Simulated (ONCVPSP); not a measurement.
## What one change does to a pseudopotential (Am, ONCV)

```
Element                 : Am
Generator               : ONCVPSP 4.0.1
Type                    : optimised norm-conserving Vanderbilt (ONCV)
Functional              : PBE
Relativity              : scalar-relativistic
Frozen core             : [Xe] 4f14 5d10 5f6
Valence charge          : 11
Reference configuration : 6s2 6p6 6d1 7s1.5 7p0.5
Partial waves           : 6s+7s: rc 2.05 bohr, ncon 5, nbas 10, qcut 5.2 1/bohr, 2 projectors; 6p+7p: rc 2.65 bohr, ncon 3, nbas 6, qcut 5.3 1/bohr, 2 projectors; 6d: rc 3.95 bohr, ncon 4, nbas 9, qcut 4.3 1/bohr, 3 projectors, debl 0.5 Ha
Local potential         : polynomial inside 1.30 bohr (lpopt 5, dvloc0 1 Ha)
Core correction         : Teter function, fcfact 1.75, rcfact 1.8
```

Change: s: rc 2.98.

Cutoffs: the cutoffs (Ha) at which the residual kinetic energy of the hardest occupied pseudo-wave falls to 1 and 0.1 mHa per electron; they do not see the model core or the augmentation charge, which bear on the density cutoff. Errors are all-electron minus pseudo energies relative to the spin-unpolarised reference configuration.

Q: How do hardness, ghosts and transferability respond?

A: The potential gets softer (12 Ha and 32 Ha → 7.1 Ha and 9.6 Ha); both files keep a bound ghost (s); of the 4 tests that both files solve, the error grows in 2 and shrinks in 0 by more than 15 % and 0.3 meV (median size 3.7 → 4.4 meV). A larger radius leaves more room for a smooth pseudo-wave, so fewer plane waves are needed.

```csv
quantity,base,changed
"cutoff, loose",12 Ha,7.1 Ha
"cutoff, tight",32 Ha,9.6 Ha
loose cutoff by channel,"s 12 Ha, p 5.3 Ha, d 5.0 Ha","s 7.1 Ha, p 5.3 Ha, d 5.0 Ha"
bound ghosts,s,s
GHOST(+) flags under 300 eV,"p at 36.1 eV, d at 205.1 eV","p at 36.1 eV, d at 205.1 eV"
"error for 6s2 6p6 6d1 7s2 7p0, meV [ΔE -1.70 eV]",-0.3,-0.6
"error for 6s2 6p6 6d1 7s1 7p0, meV [ΔE 5.34 eV]",-5.0,-5.9
"error for 6s2 6p6 6d1 7s0 7p0, meV [ΔE 17.98 eV]",-75,-86
"error for 6s2 6p6 6d1 7s1 7p1, meV [ΔE 1.76 eV]",-2.5,-2.9
p: phases at 2.69 bohr within 0.05 rad from the reference energy up to (Ha; the scan ends near 5),1.1,1.1
d: phases at 4.01 bohr within 0.05 rad from the reference energy up to (Ha; the scan ends near 5),2.3,2.3
"rms error of d²Exc/dni dnj with the model core, mHa",1.19,1.80
```

 A true bound ghost makes a file unfit for plane-wave use even where its test errors are small: the radial tests pick states by their node count and pass the ghost by.

The phases are scanned on a grid, which can step over a narrow ghost, so a range of agreement may be shorter than given.

Cost: of two timed runs behind this, the shorter needed 11 s of wall time and the longer 12 s, on one thread (processor not recorded).
